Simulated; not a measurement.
Values are calculated unless marked as measured or tabulated.
Ionisation ladder of radium, from Ra to Ra21+. Each ion is in the ground configuration listed by NIST, and IE = E(next ion) - E(this ion). Level of theory: scalar-relativistic Kohn-Sham, PBE, spin-polarised, spherical densities, finite nucleus; open shells are filled with parallel spins first (spin-orbit coupling, left out, can overturn this in heavy ions); Fermi nuclear charge, rms radius 5.7211 fm (a radial shooting solver on a logarithmic mesh with Libxc functionals).

| species | configuration | IE, Delta-SCF (eV) | <r> HOMO (bohr) | IE, NIST (eV) | kind | error (eV) |
|---|---|---|---|---|---|---|
| Ra | [Rn] 7s2 | 5.290 | 4.74 | 5.278 | exp. | +0.012 |
| Ra+ | [Rn] 7s1 | 10.292 | 4.28 | 10.147 | exp. | +0.145 |
| Ra2+ | [Rn] | 33.593 | 2.06 | 31 | theory | +2.593 |
| Ra3+ | [Hg] 6p5 | 43.741 | 2.00 | 41 | theory | +2.741 |
| Ra4+ | [Hg] 6p4 | 54.205 | 1.94 | 53 | theory | +1.305 |
| Ra5+ | [Hg] 6p3 | 68.195 | 1.88 | 64 | theory | +4.195 |
| Ra6+ | [Hg] 6p2 | 79.758 | 1.84 | 82 | theory | -2.242 |
| Ra7+ | [Hg] 6p1 | 91.492 | 1.80 | 97 | theory | -5.508 |
| Ra8+ | [Hg] | 127.88 | 1.53 | 124 | theory | +3.9 |
| Ra9+ | [Xe] 4f14 5d10 6s1 | 143.33 | 1.50 | 140 | theory | +3.3 |
| Ra10+ | [Xe] 4f14 5d10 | 208.47 | 0.960 | 205 | theory | +3.6 |
| Ra11+ | [Xe] 4f14 5d9 | 230.78 | 0.946 | 227 | theory | +3.8 |
| Ra12+ | [Xe] 4f14 5d8 | 253.51 | 0.932 | 250 | theory | +3.5 |
| Ra13+ | [Xe] 4f14 5d7 | 276.61 | 0.919 | 274 | theory | +2.6 |
| Ra14+ | [Xe] 4f14 5d6 | 300.02 | 0.907 | 299 | theory | +1.0 |
| Ra15+ | [Xe] 4f14 5d5 | 330.78 | 0.894 | 324 | theory | +6.8 |
| Ra16+ | [Xe] 4f14 5d4 | 355.66 | 0.883 | 356 | theory | -0.3 |
| Ra17+ | [Xe] 4f14 5d3 | 380.87 | 0.872 | 382 | theory | -1.1 |
| Ra18+ | [Xe] 4f14 5d2 | 406.38 | 0.861 | 409 | theory | -2.6 |
| Ra19+ | [Xe] 4f14 5d1 | 432.13 | 0.851 | 435 | theory | -2.9 |
| Ra20+ | [Xe] 4f14 | 564.64 | 0.760 | 570 | theory | -5.4 |
| Ra21+ | [Kr] 4d10 4f14 5s2 5p5 | 593.40 | 0.754 | 600 | theory | -6.6 |

Reference values: NIST Atomic Spectra Database (exp. = measured, semi-emp. = semi-empirical, theory = theoretical value adopted there). Errors are taken from the NIST values before rounding. The ionisation energy per charge of the ion left behind rises most, in proportion, at Ra2+ ([Rn]), from 5.146 to 11.198 eV. Open shells are spherical and high-spin; term and fine-structure splittings are not resolved. Spin-orbit splitting is averaged out at the scalar-relativistic level.

Run times: 23 timed runs behind this took 0.26 to 0.35 s of wall time each (median 0.28 s), on one thread (processor not recorded).
